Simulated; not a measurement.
CH9AlSiSn, SMILES `[CH3][AlH][SnH2][SiH3]`, relaxed with RKS PBE-D4/def2-SVP from a rough embedded geometry. The force threshold is 0.03 eV/Å; the program also tests the step.

Charge 0, multiplicity 1. Sn: def2 effective core potential.

Start:

```xyz
13

C     2.200   -0.503    0.655
Al    0.782    0.419    1.629
Sn   -1.525    0.717    0.445
Si   -1.392   -0.281   -1.922
H     2.560   -1.396    1.271
H     1.928   -0.827   -0.333
H     3.119    0.180    0.551
H     1.005    1.012    3.070
H    -1.901    2.396    0.221
H    -2.802   -0.089    1.323
H    -0.307    0.316   -2.631
H    -2.658   -0.178   -2.596
H    -1.008   -1.765   -1.685
```

```tsv
step	energy (eV)	largest force (eV/Å)	largest move (Å)
1	-21473.9420	2.207	0.000
2	-21474.1530	0.564	0.196
3	-21474.1606	0.559	0.099
4	-21474.1866	0.049	0.085
5	-21474.1873	0.052	0.024
6	-21474.1878	0.013	0.014
```

End:

```xyz
13

C     2.273   -0.501    0.708
Al    0.830    0.433    1.665
Sn   -1.533    0.737    0.449
Si   -1.430   -0.325   -1.912
H     2.627   -1.378    1.293
H     1.975   -0.858   -0.299
H     3.155    0.166    0.589
H     1.091    1.004    3.144
H    -2.001    2.398    0.261
H    -2.849   -0.012    1.298
H    -0.335    0.332   -2.713
H    -2.715   -0.208   -2.691
H    -1.088   -1.789   -1.791
```

It took 11 s on 4 threads of an Arm Neoverse V1 on a shared host, with 0.18 GiB of host memory at the peak.
